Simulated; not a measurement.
All-electron atom: Sc I in [Ar] 3d1 4s1 4d1 (not the ground configuration).

All-electron calculation, non-relativistic Kohn-Sham, LDA (Slater exchange, Perdew-Wang correlation), spin-polarised, spherical densities, point nucleus; open shells are filled with parallel spins first. Program: a radial shooting solver on a logarithmic mesh with Libxc functionals.

Energy parts (hartree):
part                       energy
total                  -758.49930
kinetic                 757.36850
electron-nucleus      -1794.89489
Hartree                 315.85096
exchange-correlation    -36.82387

Orbitals (lengths in bohr, moments of r in powers of bohr):
1s up: occ. 1; eigenvalue (hartree) -160.3208; <r> 0.07375
1s down: occ. 1; eigenvalue (hartree) -160.3195; <r> 0.07375
2s up: occ. 1; eigenvalue (hartree) -17.34346; <r> 0.3472
2s down: occ. 1; eigenvalue (hartree) -17.33248; <r> 0.3471
2p up: occ. 3; eigenvalue (hartree) -14.37630; <r> 0.3092
2p down: occ. 3; eigenvalue (hartree) -14.36752; <r> 0.3090
3s up: occ. 1; eigenvalue (hartree) -2.13708; <r> 1.084
3s down: occ. 1; eigenvalue (hartree) -2.10409; <r> 1.083
3p up: occ. 3; eigenvalue (hartree) -1.38197; <r> 1.172
3p down: occ. 3; eigenvalue (hartree) -1.34820; <r> 1.169
3d up: occ. 1; eigenvalue (hartree) -0.27353; <r> 1.708
3d down: occ. 0; eigenvalue (hartree) -0.23364; <r> 1.680
4s up: occ. 1; eigenvalue (hartree) -0.26413; <r> 3.404
4s down: occ. 0; eigenvalue (hartree) -0.21494; <r> 3.501
4d up: occ. 1; eigenvalue (hartree) -0.02902; <r> 9.277
4d down: occ. 0; eigenvalue (hartree) -0.01532; <r> 11.46

The highest occupied level is 4d up at -0.790 eV. The configuration is held as typed, so some empty levels lie below it. Summed over all electrons, <r^2> = 129.8 bohr^2, which gives a Langevin (diamagnetic) susceptibility term of -103 x 10^-6 cm^3/mol. Virial ratio -V/T = 2.00149. The spin density at the nucleus is 2.991 e/bohr^3 (1s 0.026, 2s -0.192, 3s -0.011, 4s 3.168), a Fermi contact field of 157 T. The density falls to 0.001 e/bohr^3 at r = 4.44 bohr.

Run time: the calculation behind this needed 0.15 s (wall time) on one thread (processor not recorded).
